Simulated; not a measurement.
Computed with an electronic-structure code on PBE0-D4/def2-TZVP structures; ΔE is electronic, products minus reactants. CCSD(T)/CBS is the MP2 limit (def2-TZVPP, def2-QZVPP) plus CCSD(T) − MP2 in def2-TZVPP, frozen cores. This one scheme is used for every species. Each species was taken in one conformer, which may not be the lowest.

Consider the ligand exchange at a B–C bond: `CB(F)CCl` + HCl → `FB(Cl)CCl` + CH₄.

`CB(F)CCl`:

Cartesian coordinates in Å:
```
C -0.653 -1.140 0.485
B -0.463 0.351 0.080
F -1.402 1.238 0.396
C 0.796 0.901 -0.697
Cl 1.971 1.154 0.643
H -1.190 -1.646 -0.329
H -1.259 -1.256 1.385
H 0.295 -1.666 0.612
H 0.648 1.866 -1.181
H 1.255 0.199 -1.392
```

HCl:

Z-matrix (Å, degrees):
```
Cl
H 1 1.279
```

`FB(Cl)CCl`:

```xyz
7

F    -0.555    1.572   -0.960
B    -0.595    0.628   -0.046
Cl   -1.715    0.816    1.283
C     0.363   -0.609   -0.149
Cl    1.859   -0.053    0.671
H     0.630   -0.861   -1.175
H     0.013   -1.494    0.377
```

CH₄:

Z-matrix (Å, degrees):
```
C
H 1 1.090
H 1 1.090 2 109.5
H 1 1.090 2 109.5 3 -120.0
H 1 1.090 2 109.5 3 120.0
```

```json
{"species": "`CB(F)CCl`", "CCSD(T)/CBS(def2) energy (Eh)": "-663.55384"}
{"species": "HCl", "CCSD(T)/CBS(def2) energy (Eh)": "-460.38127"}
{"species": "`FB(Cl)CCl`", "CCSD(T)/CBS(def2) energy (Eh)": "-1083.50421"}
{"species": "CH₄", "CCSD(T)/CBS(def2) energy (Eh)": "-40.46206"}
```

Q: Work out ΔE.

A: ΔE = (-1083.50421) + (-40.46206) − (-663.55384) − (-460.38127) = -0.03116 Eh = -81.8 kJ/mol.

Largest T1 diagnostic among the species: 0.011.

Wall times of runs on species here (2 to 10 atoms): PBE0-D4/def2-TZVPP single point (4 runs), 0.2 to 8.1 s each on 2 to 4 threads; CCSD(T)/def2-QZVPP single point (2 runs), 0.95 to 4.8 s each on 2 threads; PBE0-D4/def2-TZVP relaxation (4 runs), 0.65 to 40 s each on 2 to 4 threads; CCSD(T)/def2-TZVPP single point (4 runs), 0.25 s to 2.1 min each on 2 to 4 threads. They ran on Arm Neoverse V1 or Arm Neoverse V2 (where recorded). Some hosts were shared, and the program was a development build.
